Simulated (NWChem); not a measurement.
System: GaNH₃ClF₂; SMILES of its parts N.[Ga]([F])([F])[Cl]

Here is an NWChem input.

```
start job
memory heap 200 mb stack 900 mb global 1100 mb
geometry units angstroms noautosym nocenter noautoz
  Ga    -0.016587    -0.246459     0.227591
  F      1.275255    -1.118834     1.077889
  F     -1.669833    -0.614983     0.760344
  Cl     0.401651     1.766262    -0.458417
  N     -0.017511    -1.359396    -1.530853
  H     -0.935843    -1.810364    -1.650106
  H      0.705153    -2.091082    -1.473272
  H      0.172201    -0.767428    -2.351551
end
basis spherical
  * library cc-pvtz
end
dft
  xc xpbe96 cpbe96
  iterations 150
  semidirect filesize 400000000
end
property
  efieldgrad
end
task dft property
```

Parts of the log:

```
             Northwest Computational Chemistry Package (NWChem) 7.3.0
             --------------------------------------------------------

                             Geometry "geometry" -> ""
                             -------------------------

 Output coordinates in angstroms (scale by  1.889725989 to convert to a.u.)

  No.       Tag          Charge          X              Y              Z
 ---- ---------------- ---------- -------------- -------------- --------------
    1 Ga                  31.0000    -0.01658700    -0.24645900     0.22759100
    2 F                    9.0000     1.27525500    -1.11883400     1.07788900
    3 F                    9.0000    -1.66983300    -0.61498300     0.76034400
    4 Cl                  17.0000     0.40165100     1.76626200    -0.45841700
    5 N                    7.0000    -0.01751100    -1.35939600    -1.53085300
    6 H                    1.0000    -0.93584300    -1.81036400    -1.65010600
    7 H                    1.0000     0.70515300    -2.09108200    -1.47327200
    8 H                    1.0000     0.17220100    -0.76742800    -2.35155100

 Effective nuclear repulsion energy (a.u.)     500.5795207061

  pbe96 is a nonlocal functional; adding pw91lda local functional.
                              NWChem Property Module
                              ----------------------

  itol2e modified to match energy
  convergence criterion.

                                 NWChem DFT Module
                                 -----------------

 Summary of "ao basis" -> "ao basis" (spherical)
 ------------------------------------------------------------------------------
       Tag                 Description            Shells   Functions and Types
 ---------------- ------------------------------  ------  ---------------------
 Ga                         cc-pvtz                 15       43   6s5p3d1f
 F                          cc-pvtz                 10       30   4s3p2d1f
 Cl                         cc-pvtz                 12       34   5s4p2d1f
 N                          cc-pvtz                 10       30   4s3p2d1f
 H                          cc-pvtz                  6       14   3s2p1d

  itol2e modified to match energy
  convergence criterion.

            General Information
            -------------------
          SCF calculation type: DFT
          Wavefunction type:  closed shell.
          No. of atoms     :     8
          No. of electrons :    76
           Alpha electrons :    38
            Beta electrons :    38
          Charge           :     0
          Spin multiplicity:     1
          Use of symmetry is: off; symmetry adaption is: off
          Maximum number of iterations: 150
          AO basis - number of functions:   209
                     number of shells:    75
          Convergence on energy requested:  1.00D-07
          Convergence on density requested:  1.00D-05
          Convergence on gradient requested:  5.00D-04

              XC Information
              --------------
          PerdewBurkeErnzerhof Exchange Functional  1.000
            Perdew 1991 LDA Correlation Functional  1.000 local
           PerdewBurkeErnz. Correlation Functional  1.000 non-local

             Grid Information
             ----------------
          Grid used for XC integration:  fine
          Radial quadrature: Mura-Knowles
          Angular quadrature: Lebedev.
          Tag              B.-S. Rad. Rad. Pts. Rad. Cut. Ang. Pts.
          ---              ---------- --------- --------- ---------
          Ga                  1.30      140          10.0       974
          F                   0.50       70          10.0       590
          Cl                  1.00      123          11.0       770
          N                   0.65       70          10.0       590
          H                   0.35       60          11.0       590
          Grid pruning is: on
          Number of quadrature shells:   653
          Spatial weights used:  Erf1

      Superposition of Atomic Density Guess
      -------------------------------------

 Sum of atomic energies:       -2637.38244033

      Non-variational initial energy
      ------------------------------

 Total energy =   -2638.191017
 1-e energy   =   -4672.533332
 2-e energy   =    1533.762794
 HOMO         =      -0.435897
 LUMO         =      -0.040230

------------------------------------------------------------
EAF file 0: "./job.aoints.0" size=618135552 bytes
------------------------------------------------------------
               write      read    awrite     aread      wait
               -----      ----    ------     -----      ----
     calls:     1179         0         0         0         0
   data(b): 6.18e+08  0.00e+00  0.00e+00  0.00e+00
   time(s): 0.00e+00  0.00e+00  0.00e+00  0.00e+00  0.00e+00
rate(mb/s): 0.00e+00  0.00e+00
------------------------------------------------------------

   convergence    iter        energy       DeltaE   RMS-Dens  Diis-err
 ---------------- ----- ----------------- --------- --------- ---------
 d= 0,ls=0.0,diis     1  -2640.7358048789 -3.14D+03  1.14D-02  1.90D+00
 d= 0,ls=0.0,diis     2  -2640.1288007346  6.07D-01  7.50D-03  9.16D+00
 d= 0,ls=0.0,diis     3  -2640.8938073268 -7.65D-01  1.77D-03  1.59D-01
 d= 0,ls=0.0,diis     4  -2640.9009641540 -7.16D-03  7.57D-04  4.53D-02
 d= 0,ls=0.0,diis     5  -2640.9058187573 -4.85D-03  2.07D-04  3.06D-03
  Resetting Diis
 d= 0,ls=0.0,diis     6  -2640.9061802285 -3.61D-04  5.93D-05  2.37D-04
 d= 0,ls=0.0,diis     7  -2640.9061978845 -1.77D-05  1.80D-05  8.43D-06
 d= 0,ls=0.0,diis     8  -2640.9061960109  1.87D-06  1.16D-05  2.90D-05
 d= 0,ls=0.0,diis     9  -2640.9061986470 -2.64D-06  1.75D-06  5.91D-07
 d= 0,ls=0.0,diis    10  -2640.9061986826 -3.57D-08  6.21D-07  8.58D-08

         Total DFT energy =    -2640.906198682637
      One electron energy =    -4674.199998861271
           Coulomb energy =     1664.292735797787
    Exchange-Corr. energy =     -131.578456325289
 Nuclear repulsion energy =      500.579520706135

 Numeric. integr. density =       75.999998454332

                       DFT Final Molecular Orbital Analysis
                       ------------------------------------

 Vector   36  Occ=2.000000D+00  E=-3.016709D-01
              MO Center= -1.9D-02, -1.4D-01,  4.2D-01, r^2= 4.2D+00
   Bfn.  Coefficient  Atom+Function         Bfn.  Coefficient  Atom+Function
  ----- ------------  ---------------      ----- ------------  ---------------
   113      0.269314  4 Cl py                82      0.257148  3 F  py
    52      0.241807  2 F  py                79      0.223225  3 F  py
    49      0.209926  2 F  py                85      0.201975  3 F  py
    55      0.188197  2 F  py               119      0.149091  4 Cl py
   116      0.136852  4 Cl py                26     -0.117258  1 Ga d  2

 Vector   37  Occ=2.000000D+00  E=-2.770399D-01
              MO Center=  3.7D-01,  1.6D+00, -4.4D-01, r^2= 1.6D+00
   Bfn.  Coefficient  Atom+Function         Bfn.  Coefficient  Atom+Function
  ----- ------------  ---------------      ----- ------------  ---------------
   114      0.495265  4 Cl pz               120      0.325179  4 Cl pz
   117      0.242879  4 Cl pz               113      0.178648  4 Cl py
   119      0.119633  4 Cl py               116      0.088668  4 Cl py
   141      0.075890  5 N  s                 23     -0.065472  1 Ga d -1
   149      0.048987  5 N  py               146      0.047966  5 N  py

[...]

          -----------------------
          Electric field gradient
          -----------------------

 1 a.u. = 0.324123 10**(16) esu/cm**3  ( or statvolts/cm**2 ) = 0.97174 10**(22) v/m**2

 ------------------------------------------------------------
   Atom      X         Y         Z
 ------------------------------------------------------------
    1 Ga  -0.03134  -0.46574   0.43008
 ------------------------------------------------------------

 Electric field gradient in molecular frame (a.u.)
         XX             YY             ZZ             XY             XZ             YZ
 ------------------------------------------------------------------------------------------
        0.533233       0.040203      -0.573436      -0.032550       0.035646      -0.495104

 Principal components (a.u.) and orientation
 of principal axis w.r.t. absolute frame                      Asymmetry parameter eta
 --------------------------------------------------------------------------------------
       -0.849251       0.542642       0.306609                       0.277931

       -0.011089       0.980173       0.197835
        0.486025      -0.167621       0.857719
        0.873874       0.105664      -0.474530

 ------------------------------------------------------------
   Atom      X         Y         Z
 ------------------------------------------------------------
    2 F    2.40988  -2.11429   2.03691
 ------------------------------------------------------------

 Electric field gradient in molecular frame (a.u.)
         XX             YY             ZZ             XY             XZ             YZ
 ------------------------------------------------------------------------------------------
       -0.356029       0.112732       0.243296       0.770615      -0.620993       0.419595

 Principal components (a.u.) and orientation
 of principal axis w.r.t. absolute frame                      Asymmetry parameter eta
 --------------------------------------------------------------------------------------
       -1.292327       0.693976       0.598351                       0.073994

        0.726398       0.672475      -0.141860
       -0.529312       0.679054       0.508641
        0.438378      -0.294387       0.849212

 ------------------------------------------------------------
   Atom      X         Y         Z
 ------------------------------------------------------------
    3 F   -3.15553  -1.16215   1.43684
 ------------------------------------------------------------

 Electric field gradient in molecular frame (a.u.)
         XX             YY             ZZ             XY             XZ             YZ
 ------------------------------------------------------------------------------------------
       -1.040706       0.553951       0.486755      -0.460400       0.470875       0.087413

 Principal components (a.u.) and orientation
 of principal axis w.r.t. absolute frame                      Asymmetry parameter eta
 --------------------------------------------------------------------------------------
       -1.292274       0.693931       0.598343                       0.073969

        0.934145      -0.335414       0.121946
        0.245228       0.851487       0.463500
       -0.259300      -0.403071       0.877666

 ------------------------------------------------------------
   Atom      X         Y         Z
 ------------------------------------------------------------
    4 Cl   0.75901   3.33775  -0.86628
 ------------------------------------------------------------

 Electric field gradient in molecular frame (a.u.)
         XX             YY             ZZ             XY             XZ             YZ
 ------------------------------------------------------------------------------------------
        0.916491      -1.445499       0.529008      -0.517583       0.203947       0.878546

 Principal components (a.u.) and orientation
 of principal axis w.r.t. absolute frame                      Asymmetry parameter eta
 --------------------------------------------------------------------------------------
       -1.890060       1.027000       0.863061                       0.086737

        0.194425       0.980169      -0.038320
        0.916623      -0.167632       0.362907
       -0.349286       0.105684       0.931037

 ------------------------------------------------------------
   Atom      X         Y         Z
 ------------------------------------------------------------
    5 N   -0.03309  -2.56889  -2.89289
 ------------------------------------------------------------

 Electric field gradient in molecular frame (a.u.)
         XX             YY             ZZ             XY             XZ             YZ
 ------------------------------------------------------------------------------------------
       -0.260065      -0.019599       0.279664       0.001860       0.004150       0.364228

 Principal components (a.u.) and orientation
 of principal axis w.r.t. absolute frame                      Asymmetry parameter eta
 --------------------------------------------------------------------------------------
        0.523824      -0.263888      -0.259936                       0.007544

        0.005718       0.197725       0.980241
        0.556762       0.813636      -0.167367
        0.830652      -0.546718       0.105433

 ------------------------------------------------------------
   Atom      X         Y         Z
 ------------------------------------------------------------
    6 H   -1.76849  -3.42109  -3.11825
 ------------------------------------------------------------

 Electric field gradient in molecular frame (a.u.)
         XX             YY             ZZ             XY             XZ             YZ
 ------------------------------------------------------------------------------------------
       -0.239309       0.067870       0.171438      -0.198280      -0.057604      -0.013550

 Principal components (a.u.) and orientation
 of principal axis w.r.t. absolute frame                      Asymmetry parameter eta
 --------------------------------------------------------------------------------------
       -0.343000       0.186093       0.156907                       0.085088

        0.893552      -0.316707      -0.318216
        0.434891       0.434536       0.788700
        0.111511       0.843134      -0.526014

 ------------------------------------------------------------
   Atom      X         Y         Z
 ------------------------------------------------------------
    7 H    1.33255  -3.95157  -2.78408
 ------------------------------------------------------------

 Electric field gradient in molecular frame (a.u.)
         XX             YY             ZZ             XY             XZ             YZ
 ------------------------------------------------------------------------------------------
       -0.088539      -0.090455       0.178994       0.251584      -0.014438       0.030321

 Principal components (a.u.) and orientation
 of principal axis w.r.t. absolute frame                      Asymmetry parameter eta
 --------------------------------------------------------------------------------------
       -0.343005       0.186095       0.156910                       0.085085

       -0.703512       0.260072       0.661387
        0.708096       0.335852       0.621131
       -0.060589       0.905299      -0.420432

 ------------------------------------------------------------
   Atom      X         Y         Z
 ------------------------------------------------------------
    8 H    0.32541  -1.45023  -4.44379
 ------------------------------------------------------------

 Electric field gradient in molecular frame (a.u.)
         XX             YY             ZZ             XY             XZ             YZ
 ------------------------------------------------------------------------------------------
        0.140779       0.006775      -0.147554      -0.052180       0.074732       0.244522

 Principal components (a.u.) and orientation
 of principal axis w.r.t. absolute frame                      Asymmetry parameter eta
 --------------------------------------------------------------------------------------
       -0.343929       0.186170       0.157759                       0.082609

       -0.184761       0.071654       0.980168
       -0.580440       0.796855      -0.167666
        0.793065       0.599907       0.105637
```

Level: PBE/cc-pVTZ. The geometry was optimised at PBE-D3(BJ)/def2-SVP. NWChem prints the field gradient with the sign opposite to the second derivative of the potential.
